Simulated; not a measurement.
The multiplicity was assumed; other spin states weren't computed. def2 core potentials replace the inner electrons of Ta.

**[Ta6Cl12(H2O)6]2+ (charge 2, multiplicity 1)**

Computed with PBE0-D3(BJ)/def2-SVPD // PBE-D3(BJ)/def2-SVP run with an electronic-structure code.

| Item | Result |
|---|---|
| HOMO | -10.73 eV |
| LUMO | -8.12 eV |
| HOMO–LUMO gap | 2.61 eV |
| total energy | -6319.6241 Ha |
| cost | about 16 core-minutes (a rough figure) |

```xyz
36

Ta     2.0777    -0.0008     0.0556
Ta     0.0215     2.0332     0.0026
Ta    -0.0371    -0.0013     2.0442
Ta    -2.0380     0.0022    -0.0546
Ta     0.0188    -2.0317    -0.0017
Ta     0.0723     0.0029    -2.0431
Cl     2.4990     2.4562     0.0707
Cl     2.4136    -0.0033     2.5318
Cl     2.4958    -2.4584     0.0653
Cl     2.5489     0.0013    -2.3970
Cl    -0.0472     2.4743     2.4777
Cl    -2.4628     2.4641    -0.0648
Cl     0.0871     2.4790    -2.4717
Cl    -2.5138    -0.0001     2.3975
Cl    -0.0508    -2.4779     2.4724
Cl    -2.4661    -2.4592    -0.0701
Cl    -2.3782     0.0052    -2.5316
Cl     0.0841    -2.4727    -2.4769
O      4.3768    -0.0025     0.0986
H      4.8940    -0.7927     0.3519
H      4.8961     0.7833     0.3614
O      0.0436     4.3307     0.0045
H     -0.1733     4.8670     0.7925
H     -0.1634     4.8685    -0.7851
O     -0.0778    -0.0039     4.3455
H     -0.3269    -0.7963     4.8612
H     -0.3544     0.7779     4.8634
O     -4.3394     0.0032    -0.0983
H     -4.8548    -0.7861    -0.3583
H     -4.8547     0.7890    -0.3687
O      0.0383    -4.3294    -0.0033
H     -0.1488    -4.8658    -0.7988
H     -0.1980    -4.8672     0.7780
O      0.1176     0.0056    -4.3451
H      0.3911    -0.7835    -4.8538
H      0.4095     0.7895    -4.8517
```
Charge +2, spin multiplicity 1.
